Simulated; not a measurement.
Ionisation ladder of polonium, from Po I to Po XXII. Each ion is in the ground configuration listed by NIST, and IE = E(next ion) - E(this ion). Calculated with a radial shooting solver on a logarithmic mesh with Libxc functionals: scalar-relativistic Kohn-Sham, r2SCAN, spin-polarised, spherical densities, finite nucleus; open shells are filled with parallel spins first (spin-orbit coupling, left out, can overturn this in heavy ions); meta-GGA in the generalised Kohn-Sham scheme; Fermi nuclear charge, rms radius 5.5628 fm.

species,configuration,E (hartree),"IE, Delta-SCF (eV)",-e(HOMO) (eV),HOMO,<r> HOMO (bohr),"IE, NIST (eV)",kind,error (eV)
Po I,[Hg] 6p4,-22188.0986,7.886,4.817,6p down,2.85,8.418,exp.,-0.532
Po II,[Hg] 6p3,-22187.8088,18.173,14.224,6p up,2.59,19,semi-emp.,-1.127
Po III,[Hg] 6p2,-22187.1410,26.346,22.215,6p up,2.46,27,semi-emp.,-0.954
Po IV,[Hg] 6p1,-22186.1728,34.647,30.525,6p up,2.35,36,theory,-1.353
Po V,[Hg],-22184.8995,58.952,53.966,6s,1.88,57,theory,+1.952
Po VI,[Xe] 4f14 5d10 6s1,-22182.7331,71.412,66.259,6s up,1.82,69,theory,+2.312
Po VII,[Xe] 4f14 5d10,-22180.1088,110.79,101.87,5d,1.13,108,theory,+2.8
Po VIII,[Xe] 4f14 5d9,-22176.0372,129.11,119.92,5d down,1.11,125,theory,+4.1
Po IX,[Xe] 4f14 5d8,-22171.2924,147.95,138.52,5d down,1.08,146,theory,+1.8
Po X,[Xe] 4f14 5d7,-22165.8554,167.20,157.59,5d down,1.06,166,theory,+1.2
Po XI,[Xe] 4f14 5d6,-22159.7107,186.66,177.02,5d down,1.04,186,theory,+0.7
Po XII,[Xe] 4f14 5d5,-22152.8509,214.73,204.34,5d up,1.03,209,theory,+5.7
Po XIII,[Xe] 4f14 5d4,-22144.9598,235.98,225.40,5d up,1.01,235,theory,+1.0
Po XIV,[Xe] 4f14 5d3,-22136.2878,257.61,246.86,5d up,0.994,257,theory,+0.6
Po XV,[Xe] 4f14 5d2,-22126.8207,279.57,268.68,5d up,0.979,281,theory,-1.4
Po XVI,[Xe] 4f14 5d1,-22116.5466,301.66,290.77,5d up,0.964,304,theory,-2.3
Po XVII,[Xe] 4f14,-22105.4607,414.62,402.34,5p,0.844,416,theory,-1.4
Po XVIII,[Kr] 4d10 4f14 5s2 5p5,-22090.2238,439.56,427.42,5p down,0.836,444,theory,-4.4
Po XIX,[Kr] 4d10 4f14 5s2 5p4,-22074.0704,464.19,452.21,5p down,0.828,473,theory,-8.8
Po XX,[Kr] 4d10 4f14 5s2 5p3,-22057.0117,498.95,486.15,5p up,0.820,502,theory,-3.1
Po XXI,[Kr] 4d10 4f14 5s2 5p2,-22038.6758,524.97,512.35,5p up,0.812,560,theory,-35.0
Po XXII,[Kr] 4d10 4f14 5s2 5p1,-22019.3836,550.56,538.17,5p up,0.805,590,theory,-39.4

Reference values: NIST Atomic Spectra Database (exp. = measured, semi-emp. = semi-empirical, theory = theoretical value adopted there). Errors are taken from the NIST values before rounding. The ionisation energy per charge of the ion left behind rises most, in proportion, at Po V ([Hg]), from 8.662 to 11.790 eV. Against the entries that are not theoretical the mean signed error is -5.2 % and the largest -6.3 %. Open shells are spherical and high-spin; term and fine-structure splittings are not resolved. Spin-orbit splitting is averaged out at the scalar-relativistic level.

Time and hardware: 23 timed runs behind this took 0.24 to 0.28 s of wall time each (median 0.25 s), on one thread (processor not recorded).
